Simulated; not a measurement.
All-electron atom: Lr5+ in [Rn] 5f12 (the NIST ground configuration). All-electron calculation, non-relativistic Kohn-Sham, LB94 model potential, spin-polarised, spherical densities, point nucleus; open shells are filled with parallel spins first (spin-orbit coupling, left out, can overturn this in heavy ions); relativity is left out, which matters for an element this heavy. Program: a radial shooting solver on a logarithmic mesh with Libxc functionals.

Unscreened Slater integrals over Kohn-Sham orbitals (eV). They are taken over the spin-up orbitals.

integral    value
F0(6p,6p)  16.453
F2(6p,6p)  9.0805
F0(6p,5f)  19.419
F2(6p,5f)  7.5338
G2(6p,5f)  3.4560
G4(6p,5f)  2.7820
F0(6p,6s)  17.142
G1(6p,6s)  11.917
F0(5f,5f)  28.205
F2(5f,5f)  14.331
F4(5f,5f)  9.4984
F6(5f,5f)  7.0316
F0(5f,6s)  20.794
G3(5f,6s)  3.8749
F0(6s,6s)  17.958

Derived for the open shells (J is the average intra-shell exchange parameter used in DFT+U). 5f: F4/F2 = 0.663, F6/F2 = 0.491, J = (286 F2 + 195 F4 + 250 F6)/6435 = 1.198 eV.

The run behind this needed 0.27 s of wall time on one thread (processor not recorded).
